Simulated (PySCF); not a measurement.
Species: C2H8N2Si2.
Numbering: `[N:1]#[C:2][CH2:3][SiH2:4][SiH2:5][NH2:6]` (hydrogens: H7, H8 on C3; H9, H10 on Si4; H11, H12 on Si5; H13, H14 on N6)

Computed with PySCF at CAM-B3LYP/def2-SVPD, non-relativistic, on one gas-phase PBE0-D3(BJ)/def2-SVP geometry that isn't relaxed in the solvent. The solvent is an IEF-PCM continuum (van der Waals radii × 1.2), and excitations are vertical TDDFT with non-equilibrium linear response and a frozen core. The model holds no explicit solvent molecules, cavitation or dispersion.

Gas-phase singlets (H = HOMO, L = LUMO):

```json
{"state": "S1", "E (eV)": "5.843", "λ (nm)": "212", "f": "0.006", "leading configurations": "H→L 92%"}
{"state": "S2", "E (eV)": "6.799", "λ (nm)": "182", "f": "0.009", "leading configurations": "H→L+1 47%, H→L+2 25%"}
{"state": "S3", "E (eV)": "6.831", "λ (nm)": "181", "f": "0.034", "leading configurations": "H-1→L 65%, H→L+2 15%"}
{"state": "S4", "E (eV)": "7.277", "λ (nm)": "170", "f": "0.049", "leading configurations": "H→L+2 41%, H→L+1 20%"}
{"state": "S5", "E (eV)": "7.285", "λ (nm)": "170", "f": "0.033", "leading configurations": "H→L+3 43%, H-2→L+4 9%"}
```

Task: What are the lowest 5 singlets in dichloromethane (ε = 8.93)?

Result: 
| state | E (eV) | λ (nm) | f | leading configurations | change by rank (eV) |
| --- | --- | --- | --- | --- | --- |
| S1 | 5.896 | 210 | 0.008 | H→L 92% | +0.053 |
| S2 | 6.780 | 183 | 0.020 | H→L+1 67%, H→L+2 16% | -0.019 |
| S3 | 6.851 | 181 | 0.047 | H-1→L 76% | +0.020 |
| S4 | 7.270 | 171 | 0.013 | H→L+2 38%, H→L+3 21% | -0.007 |
| S5 | 7.335 | 169 | 0.150 | H→L+3 46%, H→L+2 24% | +0.050 |

Task: The ground-state energy changes by -0.267 eV from gas to dichloromethane. By how much does the total energy of gas-phase S1 change?

Result: E(S1) = E(S0) + excitation energy, so it changes by -0.267 + 0.053 = -0.214 eV: it is lowered less than the ground state, which is what a blue shift means. This is the vertical state, with the slow part of the continuum still set for S0.

Task: How do the frontier levels move from gas to dichloromethane?

Result: 
```csv
orbital,gas (eV),solvent (eV),change (eV),"Löwdin shares, gas","Löwdin shares, solvent"
LUMO+2,1.17,1.41,+0.24,"Si4 28 %, Si5 20 %, H9 11 %, H12 9 %","Si4 29 %, Si5 15 %, H9 10 %, C3 9 %"
LUMO+1,1.05,1.21,+0.16,"Si4 30 %, H10 15 %, Si5 11 %, N1 10 %","Si4 26 %, N1 15 %, H10 13 %, Si5 12 %"
LUMO,0.29,0.54,+0.25,"Si4 23 %, Si5 22 %, C3 8 %, C2 8 %","Si5 23 %, Si4 22 %, C2 9 %, C3 8 %"
HOMO,-8.87,-8.69,+0.18,"N6 47 %, Si5 18 %, H11 11 %, Si4 10 %","N6 45 %, Si5 18 %, H11 11 %, Si4 11 %"
HOMO-1,-9.87,-9.67,+0.20,"Si5 24 %, Si4 20 %, N6 18 %, C3 10 %","Si5 25 %, N6 20 %, Si4 20 %, H12 9 %"
HOMO-2,-10.37,-10.32,+0.05,"N1 29 %, C2 20 %, Si4 16 %, C3 14 %","N1 27 %, C3 18 %, C2 18 %, Si4 17 %"
HOMO-3,-10.94,-10.82,+0.12,"N1 32 %, C2 24 %, Si4 9 %, C3 6 %","Si4 23 %, H10 15 %, Si5 14 %, H9 11 %"
```

The HOMO–LUMO gap goes from 9.16 to 9.23 eV. Rows go by rank; for HOMO-3 the atom shares or the degeneracy differ between the runs, so the row needn't follow one orbital.

Shape of the structure used: `[N:1]#[C:2][CH2:3][SiH2:4][SiH2:5][NH2:6]`: C2–C3–Si4–Si5 -59°, C3–Si4–Si5–N6 5°, H–N6–Si5–Si4 58°, H–N6–Si5–Si4 -162°.

Of two timed runs behind this (TDDFT CAM-B3LYP/def2-SVPD; inputs of 14 atoms), the shorter took 32 s of wall time and the longer 2.3 min, on one thread of Arm Neoverse V1. The hosts were shared with other jobs.
